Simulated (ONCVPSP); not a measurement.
# Pseudopotential generation for Ra (Z = 88): ONCV, PBEsol, scalar-relativistic.

Ra, optimised norm-conserving Vanderbilt (ONCV), made with ONCVPSP 4.0.1 (PBEsol, scalar-relativistic). Core [Xe] 4f14 5d10, reference 6s2 6p6 7s1.75 7p0.25. Waves: 6s+7s: rc 2.60 bohr, ncon 3, nbas 8, qcut 4.5 1/bohr, 2 projectors; 6p+7p: rc 4.00 bohr, ncon 5, nbas 8, qcut 4.1 1/bohr, 3 projectors, debl 1.4 Ha; d scattering state at 0.4 Ha: rc 3.50 bohr, ncon 4, nbas 8, qcut 3.1 1/bohr, 2 projectors, debl 2.4 Ha. Local part: polynomial inside 2.50 bohr (lpopt 5, dvloc0 4 Ha). Core correction: Teter function, fcfact 3.75, rcfact 1.7.

In the d channel the program set the typed energies aside and used 0.050, 2.450 Ha.

Calculated quality:

* Cutoffs needed: 6.8 Ha and 8.3 Ha (the cutoffs (Ha) at which the residual kinetic energy of the hardest occupied pseudo-wave falls to 1 and 0.1 mHa per electron)
* Ghost test: no bound ghost flagged; no localised positive-energy state flagged
* Largest excitation error: -36 meV (all-electron minus pseudo) for 6s2 6p6 7s0 7p0, out of 4 test configurations
* rms error of d²Exc/dni dnj: 3.93 mHa without and 1.95 mHa with the model core

Generation and tests took about 8 s on one core of a shared server CPU.
